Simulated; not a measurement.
# Computed against measured: atomisation enthalpy at 298 K

8 molecules with two or more fluorines; the atomisation enthalpy at 298 K in kJ/mol, computed less measured. Shapes, held fixed at every level: PBE0-D4/def2-TZVP. Flexible molecules stand in one conformer, not always the lowest. Thermal terms are harmonic and unscaled (PBE0-D4/def2-TZVP); the spin-orbit lowering of the free atoms is taken from their spectra. Programs: an electronic-structure code. Measured values: Active Thermochemical Tables, CRC Handbook of Chemistry and Physics, NIST-JANAF tables.

Levels: A = r2SCAN-D4/def2-TZVPP; B = PBE0-D4/def2-TZVPP; C = wB97X-V/def2-TZVPP.

| molecule | from tabulated heats | A | B | C |
| --- | --- | --- | --- | --- |
| BF3 (boron trifluoride) | 1944 | +10 | -14 | -15 |
| NF3 (nitrogen trifluoride) | 843 | +30 | +16 | +31 |
| SiH2F2 (SMILES F[SiH2]F) | 1836 | -32 | -70 | -23 |
| SO2F2 (sulfuryl fluoride) | 1693 | +30 | -18 | -3 |
| C2HF3 (trifluoroethylene) | 2378 | +33 | +38 | +15 |
| C2ClF5 (SMILES FC(F)(F)C(F)(F)Cl) | 3071 | +57 | +47 | +34 |
| C2H2F3I (1,1,1-trifluoro-2-iodoethane) | 2859 | +23 | +25 | +8 |
| C2HBrClF3 (1-bromo-2-chloro-1,1,2-trifluoroethane) | 2768 | +47 | +46 | +22 |

Task: Sum up the errors.

Result: 
```csv
level,kind,mean error,mean absolute error,worst case
r2SCAN-D4/def2-TZVPP,meta-GGA,+24.8,32.8,C2ClF5
PBE0-D4/def2-TZVPP,global hybrid,+8.8,34.2,SiH2F2
wB97X-V/def2-TZVPP,range-separated hybrid,+8.6,18.9,C2ClF5
```

On this set wB97X-V/def2-TZVPP has the smallest mean absolute error and PBE0-D4/def2-TZVPP the largest. Without SiH2F2 the largest would be that of r2SCAN-D4/def2-TZVPP. r2SCAN-D4/def2-TZVPP is too high in 7 of 8. The heats of NF3, C2ClF5, C2H2F3I, C2HBrClF3 come from older tables and can be uncertain by 10 kJ/mol or more. The molecules' own spin-orbit binding is left out, so errors for heavy halides read too negative. The tabulated values of BF3, SiH2F2, SO2F2, C2HF3 are in doubt (older tables, estimates, or at odds with other calculations) and kept here. Over the 4 molecules whose values aren't doubted the mean absolute errors are A 39.2; B 33.5; C 23.8. The largest two are near a tie. For atoms past krypton def2 sets carry core potentials with scalar relativity. Relativity is left out for Br. The set is small.

Wall times with 4 to 8 atoms in the input: PBE0-D4/def2-TZVPP single point (8 runs), 0.35 to 8 s each on 2 to 4 threads; r2SCAN-D4/def2-TZVPP single point (8 runs), 0.75 to 8.5 s each on 2 to 4 threads; wB97X-V/def2-TZVPP single point (8 runs), 0.75 to 16 s each on 2 to 4 threads; PBE0-D4/def2-TZVP vibrational analysis (8 runs), 4.1 s to 2.1 min each on 2 to 4 threads, plus one NVIDIA H100 GPU for 2 of the runs. They ran on 2 to 4 threads of various AMD EPYC, Arm Neoverse and Intel Xeon processors (where recorded), plus one NVIDIA H100 GPU for 2 of the runs. The times give a sense of scale, and aren't a controlled comparison. Some hosts and some GPUs were shared, and the program was a development build.
